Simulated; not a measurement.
A nudged elastic band was laid between two geometries of CH8GeOSi (12 atoms, charge 0, multiplicity 1).

Theory: RKS B3LYP-D4/def2-SVP.

```yaml
movable_images: 5
climbing_image: yes
spring: 5.0 eV/Å²
optimiser: quadratic models (default)
start_path: through a guess of the saddle point
force_threshold: 0.03 eV/Å
iteration_limit: 60
end_points: relaxed
```

Image 0:

```xyz
12
Properties=species:S:1:pos:R:3
O 0.186 1.754 0.015
C -0.392 0.449 -0.123
Si -0.315 -0.497 1.526
Ge 0.625 -0.416 -1.593
H -0.336 2.259 0.654
H -1.444 0.499 -0.472
H 1.101 -0.751 1.917
H -1.049 -1.796 1.442
H -0.950 0.354 2.580
H 0.485 0.439 -2.867
H 0.057 -1.829 -1.850
H 2.109 -0.521 -1.195
```

Image 6:

```xyz
12
Properties=species:S:1:pos:R:3
O 0.148 1.651 0.256
C -0.504 0.174 0.013
Si -0.539 -0.694 1.629
Ge 0.307 -0.464 -1.603
H -0.427 2.292 -0.191
H 1.047 1.731 -0.132
H 0.768 -0.865 2.368
H -1.067 -2.059 1.323
H -1.451 -0.034 2.621
H -0.424 -0.056 -2.912
H 0.511 -1.993 -1.630
H 1.707 0.263 -1.708
```

(1) What changes between the two ends?

(2) What energy profile does the band end with?

(3) What is the geometry of the highest image?

## Answers

(1) Bonds broken: C2–H6. Bonds formed: O1–H6.

(2) The run converged. The highest image is number 2 of 0 to 6, 3.31 eV above the first end and 0.14 eV above the last; the last end lies 3.17 eV above the first. Neighbouring images differ by up to 2.1 eV, so the band resolves the path poorly. A vibrational analysis at the climbing image gives one clearly imaginary mode, 574i cm⁻¹: a first-order saddle point. The orbitals stay closed-shell, which can raise the energy where a bond breaks towards radicals; this wasn't checked here.

```csv
image,path coordinate (Å),energy (eV),C2–H6 (Å),O1–H6 (Å)
0,0.00,0.00,1.11,2.11
1,0.70,1.17,1.10,1.70
2,1.41,3.31,1.50,1.05
3,2.97,3.21,2.20,0.97
4,4.53,3.21,2.22,0.98
5,6.09,3.18,2.24,0.98
6,7.65,3.17,2.20,0.98
```

(3) 
```xyz
12
Properties=species:S:1:pos:R:3:forces:R:3
O -0.112 1.898 -0.121 0.01 0.00 -0.01
C -0.578 0.018 -0.193 0.00 0.01 0.00
Si -0.324 -0.580 1.553 0.00 -0.01 0.00
Ge 0.600 -0.542 -1.641 0.00 -0.01 0.00
H -0.246 2.163 0.805 -0.01 0.00 0.00
H -1.019 1.442 -0.394 0.00 0.01 0.01
H 1.090 -0.745 2.024 0.00 0.00 0.00
H -1.009 -1.905 1.624 0.00 0.00 0.00
H -0.986 0.377 2.499 0.00 0.00 0.00
H 0.346 0.311 -2.900 0.00 0.00 0.00
H 0.207 -2.009 -1.930 0.00 0.00 0.00
H 2.108 -0.484 -1.293 0.00 0.00 0.00
```

Run time: 7.7 min on 2 threads of Arm Neoverse V2, with other jobs on the host, peak memory 0.3 GiB.
